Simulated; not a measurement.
Reactions of `[F][Ge][SH]`.

Calculated with an electronic-structure code (gas phase, PBE0-D4/def2-TZVP geometries, no zero-point term in ΔE). CCSD(T)/CBS is the MP2 limit (def2-TZVPP, def2-QZVPP) plus CCSD(T) − MP2 in def2-TZVPP, frozen cores. This one scheme is used for every species, atoms too. Functionals use def2-TZVPP. B3LYP here is the variant with VWN-RPA as its local correlation; programs differ in this. No spin–orbit coupling; open shells (•) take unrestricted orbitals. Spin–orbit coupling would lower the free atoms: a little for F, S; clearly for Ge. For Br, Ge outer-core shells are correlated without core-valence functions, so the limit isn't a true one: a few kJ/mol of doubt a bond, and 10 to 20 or more in all where bonds break to atoms. Scalar relativity is left out up to krypton. One conformer a species, not always the lowest.

```
                                    reaction  PBE-D4 (kJ/mol)  MP2/CBS(def2) (kJ/mol)  B3LYP-D4 (kJ/mol)  B2PLYP (kJ/mol)  CCSD(T)/CBS(def2) (kJ/mol)
  `[F][Ge][SH]` + HBr → `[SH][Ge][Br]` + H–F              -22                     -30                -18              -14                         -23
  `[F][Ge][SH]` + NH₃ → `[NH2][Ge][F]` + H₂S               33                      23                 27               22                          23
          `[F][Ge][SH]` → F• + Ge• + H• + S•             1273                    1275               1227             1213                        1239
 `[F][Ge][SH]` + CH₃SH → `C[S][Ge][F]` + H₂S               -5                      -3                 -4               -2                          -3
`[F][Ge][SH]` + CH₃OH → `C[O][Ge][SH]` + H–F               29                      20                 31               34                          25
  `[F][Ge][SH]` + H₂S → `[SH][Ge][SH]` + H–F                7                       0                 16               19                           7
 `[F][Ge][SH]` + CH₃OH → `C[O][Ge][F]` + H₂S                2                      -7                 -6               -9                          -7
  `[F][Ge][SH]` + HCl → `[SH][Ge][Cl]` + H–F              -12                     -18                 -9               -5                         -13
   `[F][Ge][SH]` + HCl → `[F][Ge][Cl]` + H₂S              -25                     -27                -30              -30                         -27
`[F][Ge][SH]` + CH₃SH → `C[S][Ge][SH]` + H–F                4                      -6                 13               18                           3
```

Largest T1 diagnostic: 0.015, for `C[O][Ge][F]`.

Wall times of runs on species here (2 to 8 atoms): PBE-D4/def2-TZVPP single point (17 runs), 0.2 to 3.8 s each; B3LYP-D4/def2-TZVPP single point (17 runs), 0.25 to 7.5 s each; MP2/def2-QZVPP single point (7 runs), 4.3 to 85 s each; PBE0-D4/def2-TZVP vibrational analysis (15 runs), 1.2 s to 3.1 min each. They ran on 2 to 4 threads of various AMD EPYC, Arm Neoverse and Intel Xeon processors (where recorded). Some hosts were shared with other jobs. The program was a development build.
